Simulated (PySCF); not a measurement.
Isomers of C6H18N2Si.

All values: PBE0/pcSseg-1 (PySCF) at GFN2-xTB geometries, gas phase, one conformer each.

Task: Rank by the lowest IAO charge on any atom, highest value first.
A. `[CH3:1][CH2:2][CH2:3][N:4]([CH3:5])[SiH2:6][N:7]([CH3:8])[CH3:9]` with C1–C2–C3–N4 -174°, C2–C3–N4–C5 -70°, C3–N4–Si6–N7 49°, N4–Si6–N7–C8 -161°
B. `[CH3:1][CH2:2][CH2:3][NH:4][N:5]([CH3:6])[SiH:7]([CH3:8])[CH3:9]` with C1–C2–C3–N4 174°, C2–C3–N4–N5 -179°, C3–N4–N5–C6 92°, N4–N5–Si7–C8 -41°
C. `[CH3:1][N:2]([SiH3:3])[N:4]([CH3:5])[C:6]([CH3:7])([CH3:8])[CH3:9]` with C1–N2–N4–C5 58°
D. `[CH3:1][CH2:2][CH2:3][NH:4][NH:5][Si:6]([CH3:7])([CH3:8])[CH3:9]` with C1–C2–C3–N4 -65°, C2–C3–N4–N5 -71°, C3–N4–N5–Si6 -96°
E. `[CH3:1][CH2:2][N:3]([CH2:4][CH:5]([CH3:6])[CH3:7])[NH:8][SiH3:9]` with C1–C2–N3–C4 171°, C2–N3–C4–C5 -168°, N3–C4–C5–C6 60°, C2–N3–N8–Si9 124°
F. `[CH3:1][CH2:2][NH:3][SiH2:4][C@@H:5]([CH3:6])[N:7]([CH3:8])[CH3:9]` with C1–C2–N3–Si4 -88°, C2–N3–Si4–C5 173°, N3–Si4–C5–C6 -170°, Si4–C5–N7–C8 -71°

Result: C (-0.431 e), A (-0.511 e), E (-0.593 e), F (-0.678 e), B (-0.729 e), D (-0.745 e).

Task: Rank by dipole moment, lowest first.
A. `[CH3:1][CH2:2][N:3]([N:4]([CH3:5])[CH3:6])[SiH:7]([CH3:8])[CH3:9]` with C1–C2–N3–N4 80°, C2–N3–N4–C5 -121°, C2–N3–Si7–C8 92°
B. `[CH3:1][N:2]([SiH3:3])[N:4]([CH3:5])[C:6]([CH3:7])([CH3:8])[CH3:9]` with C1–N2–N4–C5 58°
C. `[CH3:1][CH2:2][C@@H:3]([CH3:4])[NH:5][NH:6][SiH:7]([CH3:8])[CH3:9]` with C1–C2–C3–C4 165°, C2–C3–N5–N6 168°, C3–N5–N6–Si7 -60°, N5–N6–Si7–C8 -47°
D. `[CH3:1][CH2:2][CH2:3][NH:4][NH:5][Si:6]([CH3:7])([CH3:8])[CH3:9]` with C1–C2–C3–N4 -65°, C2–C3–N4–N5 -71°, C3–N4–N5–Si6 -96°
E. `[CH3:1][CH2:2][CH2:3][N:4]([CH3:5])[SiH2:6][N:7]([CH3:8])[CH3:9]` with C1–C2–C3–N4 -174°, C2–C3–N4–C5 -70°, C3–N4–Si6–N7 49°, N4–Si6–N7–C8 -161°

Result: A (0.17 D), E (0.49 D), C (0.67 D), D (0.84 D), B (1.32 D).

Task: Rank by the highest IAO charge on any atom, highest value first.
A. `[CH3:1][NH:2][N:3]([SiH3:4])[CH2:5][C:6]([CH3:7])([CH3:8])[CH3:9]` with C1–N2–N3–Si4 68°, N2–N3–C5–C6 -76°
B. `[CH3:1][CH2:2][CH2:3][N:4]([CH3:5])[SiH2:6][N:7]([CH3:8])[CH3:9]` with C1–C2–C3–N4 -174°, C2–C3–N4–C5 -70°, C3–N4–Si6–N7 49°, N4–Si6–N7–C8 -161°
C. `[CH3:1][CH2:2][CH2:3][NH:4][NH:5][Si:6]([CH3:7])([CH3:8])[CH3:9]` with C1–C2–C3–N4 -65°, C2–C3–N4–N5 -71°, C3–N4–N5–Si6 -96°
D. `[CH3:1][CH2:2][C@@H:3]([CH3:4])[NH:5][NH:6][SiH:7]([CH3:8])[CH3:9]` with C1–C2–C3–C4 165°, C2–C3–N5–N6 168°, C3–N5–N6–Si7 -60°, N5–N6–Si7–C8 -47°
E. `[CH3:1][N:2]([SiH3:3])[N:4]([CH3:5])[C:6]([CH3:7])([CH3:8])[CH3:9]` with C1–N2–N4–C5 58°
F. `[CH3:1][CH2:2][N:3]([N:4]([CH3:5])[CH3:6])[SiH:7]([CH3:8])[CH3:9]` with C1–C2–N3–N4 80°, C2–N3–N4–C5 -121°, C2–N3–Si7–C8 92°

Result: C (+1.168 e), D (+1.021 e), F (+1.000 e), B (+0.983 e), E (+0.747 e), A (+0.715 e).

All values together:

| SMILES | μ (D) | HOMO (eV) | LUMO (eV) | lowest IAO charge (e) | highest IAO charge (e) | lowest Hirshfeld charge (e) | highest Hirshfeld charge (e) |
| --- | --- | --- | --- | --- | --- | --- | --- |
| CCN(CC(C)C)N[SiH3] | 1.35 | -6.59 | 0.78 | -0.593 (N) | +0.755 (Si) | -0.187 (N) | +0.343 (Si) |
| CCCN(C)[SiH2]N(C)C | 0.49 | -6.14 | 1.22 | -0.511 (N) | +0.983 (Si) | -0.171 (N) | +0.380 (Si) |
| CCN[SiH2][C@@H](C)N(C)C | 1.20 | -5.98 | 0.96 | -0.678 (N) | +0.867 (Si) | -0.244 (N) | +0.347 (Si) |
| CNN([SiH3])CC(C)(C)C | 0.99 | -6.07 | 0.61 | -0.435 (N) | +0.715 (Si) | -0.131 (C) | +0.333 (Si) |
| CCCN(NC)[SiH](C)C | 0.49 | -6.20 | 1.36 | -0.734 (C) | +1.011 (Si) | -0.223 (C) | +0.392 (Si) |
| CC(C)NN([SiH3])C(C)C | 0.63 | -6.28 | 0.79 | -0.435 (N) | +0.713 (Si) | -0.133 (N/C) | +0.329 (Si) |
| CN([SiH3])N(C)C(C)(C)C | 1.32 | -6.03 | 0.79 | -0.431 (C) | +0.747 (Si) | -0.127 (C) | +0.332 (Si) |
| CCN(N(C)C)[SiH](C)C | 0.17 | -5.92 | 1.29 | -0.737 (C) | +1.000 (Si) | -0.224 (C) | +0.391 (Si) |
| CC[C@@H](C)NN[SiH](C)C | 0.67 | -6.29 | 1.13 | -0.731 (C) | +1.021 (Si) | -0.219 (C) | +0.390 (Si) |
| CCN(NC)[Si](C)(C)C | 1.46 | -6.06 | 1.08 | -0.740 (C) | +1.177 (Si) | -0.226 (C) | +0.425 (Si) |
| CCCNN[Si](C)(C)C | 0.84 | -6.11 | 0.97 | -0.745 (C) | +1.168 (Si) | -0.226 (C) | +0.432 (Si) |
| CCCNN(C)[SiH](C)C | 0.59 | -5.96 | 1.13 | -0.729 (C) | +1.013 (Si) | -0.219 (C) | +0.386 (Si) |

Conformers: `[CH3:1][CH2:2][N:3]([CH2:4][CH:5]([CH3:6])[CH3:7])[NH:8][SiH3:9]` with C1–C2–N3–C4 171°, C2–N3–C4–C5 -168°, N3–C4–C5–C6 60°, C2–N3–N8–Si9 124°; `[CH3:1][CH2:2][CH2:3][N:4]([CH3:5])[SiH2:6][N:7]([CH3:8])[CH3:9]` with C1–C2–C3–N4 -174°, C2–C3–N4–C5 -70°, C3–N4–Si6–N7 49°, N4–Si6–N7–C8 -161°; `[CH3:1][CH2:2][NH:3][SiH2:4][C@@H:5]([CH3:6])[N:7]([CH3:8])[CH3:9]` with C1–C2–N3–Si4 -88°, C2–N3–Si4–C5 173°, N3–Si4–C5–C6 -170°, Si4–C5–N7–C8 -71°; `[CH3:1][NH:2][N:3]([SiH3:4])[CH2:5][C:6]([CH3:7])([CH3:8])[CH3:9]` with C1–N2–N3–Si4 68°, N2–N3–C5–C6 -76°; `[CH3:1][CH2:2][CH2:3][N:4]([NH:5][CH3:6])[SiH:7]([CH3:8])[CH3:9]` with C1–C2–C3–N4 -65°, C2–C3–N4–N5 -73°, C3–N4–N5–C6 118°, C3–N4–Si7–C8 17°; `[CH3:1][CH:2]([CH3:3])[NH:4][N:5]([SiH3:6])[CH:7]([CH3:8])[CH3:9]` with C1–C2–N4–N5 146°, C2–N4–N5–Si6 64°, N4–N5–C7–C8 69°; `[CH3:1][N:2]([SiH3:3])[N:4]([CH3:5])[C:6]([CH3:7])([CH3:8])[CH3:9]` with C1–N2–N4–C5 58°; `[CH3:1][CH2:2][N:3]([N:4]([CH3:5])[CH3:6])[SiH:7]([CH3:8])[CH3:9]` with C1–C2–N3–N4 80°, C2–N3–N4–C5 -121°, C2–N3–Si7–C8 92°; `[CH3:1][CH2:2][C@@H:3]([CH3:4])[NH:5][NH:6][SiH:7]([CH3:8])[CH3:9]` with C1–C2–C3–C4 165°, C2–C3–N5–N6 168°, C3–N5–N6–Si7 -60°, N5–N6–Si7–C8 -47°; `[CH3:1][CH2:2][N:3]([NH:4][CH3:5])[Si:6]([CH3:7])([CH3:8])[CH3:9]` with C1–C2–N3–N4 -79°, C2–N3–N4–C5 -78°; `[CH3:1][CH2:2][CH2:3][NH:4][NH:5][Si:6]([CH3:7])([CH3:8])[CH3:9]` with C1–C2–C3–N4 -65°, C2–C3–N4–N5 -71°, C3–N4–N5–Si6 -96°; `[CH3:1][CH2:2][CH2:3][NH:4][N:5]([CH3:6])[SiH:7]([CH3:8])[CH3:9]` with C1–C2–C3–N4 174°, C2–C3–N4–N5 -179°, C3–N4–N5–C6 92°, N4–N5–Si7–C8 -41°.

Run times: 12 timed runs behind this (PBE0/pcSseg-1 NMR shielding; inputs of 27 atoms) took 49 s to 3.6 min of wall time each (median 64 s), on one thread of various Arm Neoverse and Intel Xeon processors (where recorded). Some hosts were shared, so the times are rough.
